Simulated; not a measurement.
Results of a calculation; reference values are marked as such.
Isoelectronic series with 58 electrons, all held in the configuration [Kr] 4d10 4f12, which need not be the ground one along the series. Level of theory: scalar-relativistic Kohn-Sham, r2SCAN, spin-polarised, spherical densities, finite nucleus; open shells are filled with parallel spins first (spin-orbit coupling, left out, can overturn this in heavy ions); meta-GGA in the generalised Kohn-Sham scheme; Fermi nuclear charge, rms radius of each element as measured or else 0.836 A^(1/3) + 0.57 fm (a radial shooting solver on a logarithmic mesh with Libxc functionals). Total energies (hartree) and mean radii <r> (bohr):

Ra30+: E (hartree) -24542.5227; 4f down 0.3603; 4f up 0.3596; 4d down 0.3705
Th32+: E (hartree) -25941.1478; 4f down 0.3451; 4f up 0.3445; 4d down 0.3572
U34+: E (hartree) -27389.6962; 4f down 0.3312; 4f up 0.3307; 4d down 0.3448
Pu36+: E (hartree) -28889.8327; 4f down 0.3184; 4f up 0.3180; 4d down 0.3332
Cm38+: E (hartree) -30443.7794; 4f down 0.3067; 4f up 0.3063; 4d down 0.3224
Cf40+: E (hartree) -32052.0132; 4f down 0.2958; 4f up 0.2954; 4d down 0.3122
Fm42+: E (hartree) -33716.8964; 4f down 0.2858; 4f up 0.2854; 4d down 0.3026
No44+: E (hartree) -35440.9180; 4f down 0.2764; 4f up 0.2760; 4d down 0.2935

Cost: 8 timed runs behind this needed 0.21 to 0.24 s of wall time each (median 0.22 s), on one thread (processor not recorded).
